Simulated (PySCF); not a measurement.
Species: C₅H₇O₂S (doublet state).
Cartesian coordinates in Å at the GFN2-xTB level; atoms count from 1:
```
atom  x, y, z in Å
C1    -2.4438    0.6875   -0.4672
C2    -1.8595   -0.1489    0.3239
C3    -0.8309   -1.1730   -0.0673
S4     0.7434   -0.7269    0.7594
O5     1.7667   -1.6040    0.2574
O6     0.5158   -0.6848    2.1774
C7     1.0706    0.9449    0.1849
C8     2.0048    1.1456   -0.7159
H9    -2.4778    0.9537   -1.4972
H10   -2.0588   -0.1492    1.3903
H11   -1.0893   -2.1638    0.3001
H12   -0.6307   -1.1957   -1.1343
H13    0.4660    1.6975    0.6574
H14    2.2614    2.1225   -1.0928
H15    2.5577    0.3025   -1.0980
```

The hyperfine couplings belong to this conformer and change with its torsions.

The species is `[C](/[H])=C/CS(C=C)(=O)=O` [radical].

Level of theory: UKS B3LYP, pcH-1 on C H O S, non-relativistic, mean-field spin-orbit, GIAO in PySCF 2.14.0. Geometry: GFN2-xTB, one conformer, isolated molecule. A GFN2-xTB geometry isn't a minimum of the functional, and hyperfine couplings can be far from their values at a DFT geometry. Stability of the SCF solution: not tested.

The isotropic 13C couplings are +317.1, +85.3, -8.7 MHz. Assign them to C1; C2; C3.

```
site  a_iso (MHz)  ρ(0) (bohr⁻³)                 position  distance from C1 (Å)  spin population  largest |T| (MHz)
  C1       +317.1        +0.2821  largest spin population                  0.00            +1.05              143.9
  C2         -8.7        -0.0077           1 bond from C1                  1.29            -0.17               19.1
  C3        +85.3        +0.0759          2 bonds from C1                  2.49            +0.07               15.1
```

ρ(0) is the spin density at the nucleus and T the dipolar tensor; a_iso includes a spin–orbit part; entries for several nuclei are means. Largest spin populations (Mulliken): C1 (+1.05), C2 (-0.17) and C3 (+0.07). C1 is the only atom above +0.15. The positive populations add up to 1.18 and the negative ones to -0.18, together 2S = 1.

Means are taken over nuclei equivalent by connectivity, which assumes that they swap fast.

On an Arm Neoverse V1 with one thread, on a shared host, this took 1.7 min of wall time (with the writing of density and orbital grids) and 0.97 GiB of memory at its peak.
